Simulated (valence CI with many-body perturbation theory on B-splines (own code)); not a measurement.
**Rg⁷⁰⁺: magnetic and hyperfine properties of the levels**

Level of theory: relativistic CI+MBPT: five valence electrons over a frozen Dirac-Fock core [Kr], a basis of 7 s, 7 p, 8 d, 6 f, 4 g, 1 h functions for each j, with the one-electron correlation potential Σ1, the two-electron term Σ2, the three-electron term Σ3, Breit, model QED; selected CI, second order for the rest, scaled by the run's own slope (own B-spline code, finite nucleus).

No measured spectrum was set against this ion. As an estimate, large intervals hold to a few tenths of a per cent, small ones and those within an open d or f shell to about a per cent. Excitations out of the core, of the other parity, are not computed and may begin above about 251 eV (a cautious bound); beyond it only levels of the ground parity were kept, without lifetimes. The start configuration was taken from a lighter ion of the sequence.

A/g_I is the dipole constant over the nuclear g factor μ/I (μ in nuclear magnetons, uniformly magnetised nucleus), B/Q the quadrupole constant per barn. Both hold the static response of the core; the bare values leave it out. Large factors of s and p1/2 electrons are usually good to 5 to 10 %; those of open d and f shells near neutrality can be off by tens of per cent, and small factors of p3/2, d and f electrons come from cancelling terms and can be off by a factor of two or in sign, in half-filled shells by more. B is blank for J = 1/2, where it vanishes, and for nearly pure S terms. Energies count from the lowest level.

Levels are named by their leading jj configuration (3d3/2^4 stands for four electrons in 3d with j = 3/2), which in mixed levels can hold well under half, so a name can repeat and another be missing. Letters in brackets count levels of one name in rising energy.

| Level | E (Ry) | g | A/g_I (MHz) | A/g_I bare | B/Q (MHz/b) | B/Q bare |
| --- | --- | --- | --- | --- | --- | --- |
| (4d3/2^4 4d5/2) J=5/2 | 0.000 | 1.211 | 47100 | 50700 | 111000 | 106000 |
| (4d3/2^3 4d5/2^2) J=5/2 [a] | 10.329 | 1.307 | 22700 | 27000 | 31100 | 29100 |
| (4d3/2^3 4d5/2^2) J=7/2 [a] | 10.884 | 1.168 | 53000 | 55800 | 132000 | 128000 |
| (4d3/2^3 4d5/2^2) J=11/2 | 10.986 | 1.084 | 74700 | 76800 | -28700 | -29500 |
| (4d3/2^3 4d5/2^2) J=3/2 [a] | 10.989 | 1.096 | 75500 | 78000 | 100000 | 96700 |
| (4d3/2^3 4d5/2^2) J=9/2 | 11.265 | 1.122 | 65000 | 67400 | 127000 | 122000 |
| (4d3/2^3 4d5/2^2) J=5/2 [b] | 11.476 | 1.114 | 67400 | 69800 | -13900 | -13100 |
| (4d3/2^3 4d5/2^2) J=7/2 [b] | 11.666 | 1.048 | 83700 | 85500 | -150000 | -145000 |
| (4d3/2^3 4d5/2^2) J=1/2 | 11.752 | 1.667 | -53200 | -44800 |  |  |
| (4d3/2^3 4d5/2^2) J=3/2 [b] | 12.669 | 0.813 | 137000 | 136000 | -146000 | -141000 |
| (4d3/2^2 4d5/2^3) J=5/2 [a] | 21.140 | 1.347 | 9350 | 13800 | 2730 | 2660 |
| (4d3/2^2 4d5/2^3) J=7/2 [a] | 21.618 | 1.206 | 44400 | 47600 | -1410 | -1370 |
| (4d3/2^2 4d5/2^3) J=11/2 | 21.666 | 1.092 | 71700 | 73800 | 711 | 735 |
| (4d3/2^2 4d5/2^3) J=9/2 [a] | 21.750 | 1.139 | 60300 | 62900 | -4350 | -4210 |
| (4d3/2^2 4d5/2^3) J=13/2 | 21.954 | 1.064 | 78400 | 80300 | -0.629 | 44.0 |
| (4d3/2^2 4d5/2^3) J=1/2 [a] | 21.989 | 0.393 | 241000 | 236000 |  |  |
| (4d3/2^2 4d5/2^3) J=3/2 [a] | 22.081 | 1.151 | 58000 | 60700 | -290 | -365 |
| (4d3/2^2 4d5/2^3) J=5/2 [b] | 22.114 | 1.017 | 89800 | 91200 | -4300 | -4070 |
| (4d3/2^2 4d5/2^3) J=9/2 [b] | 22.411 | 1.098 | 70400 | 72600 | 859 | 836 |
| (4d3/2^2 4d5/2^3) J=7/2 [b] | 22.521 | 0.979 | 99000 | 100000 | -2620 | -2500 |
| (4d3/2^2 4d5/2^3) J=3/2 [b] | 22.596 | 0.865 | 126000 | 126000 | 5530 | 5460 |
| (4d3/2^2 4d5/2^3) J=5/2 [c] | 22.607 | 1.050 | 81900 | 83600 | 2940 | 2740 |
| (4d3/2^2 4d5/2^3) J=1/2 [b] | 22.935 | 1.727 | -79800 | -71600 |  |  |
| (4d3/2^2 4d5/2^3) J=7/2 [c] | 22.969 | 1.023 | 88600 | 90100 | 2260 | 2150 |
| (4d3/2^2 4d5/2^3) J=9/2 [c] | 23.405 | 1.100 | 69900 | 72100 | 12200 | 11800 |
| (4d3/2^2 4d5/2^3) J=3/2 [c] | 24.115 | 1.174 | 52300 | 55200 | -10800 | -10400 |
| (4d3/2^2 4d5/2^3) J=5/2 [d] | 24.380 | 1.172 | 52600 | 55400 | 9350 | 9090 |
| (4d3/2 4d5/2^4) J=5/2 [a] | 32.563 | 1.271 | 25500 | 29100 | -35000 | -32900 |
| (4d3/2 4d5/2^4) J=7/2 [a] | 33.071 | 1.174 | 52300 | 55200 | -138000 | -133000 |
| (4d3/2 4d5/2^4) J=11/2 | 33.175 | 1.074 | 75400 | 77300 | 28500 | 29400 |
| (4d3/2 4d5/2^4) J=3/2 [a] | 33.193 | 1.042 | 79100 | 80500 | -102000 | -98100 |
| (4d3/2 4d5/2^4) J=9/2 | 33.480 | 1.116 | 65500 | 67800 | -135000 | -130000 |
| (4d3/2 4d5/2^4) J=5/2 [b] | 33.707 | 1.107 | 67300 | 69600 | 19400 | 18500 |
| (4d3/2 4d5/2^4) J=7/2 [b] | 33.878 | 1.029 | 85500 | 86900 | 158000 | 153000 |
| (4d3/2 4d5/2^4) J=1/2 | 34.104 | 1.501 | -43300 | -38400 |  |  |
| (4d3/2 4d5/2^4) J=3/2 [b] | 34.985 | 0.836 | 136000 | 136000 | 153000 | 148000 |

The run behind this took 2.9 min of wall time on one thread of Intel Xeon at 2.3 GHz. The host was shared, so the time is rough.
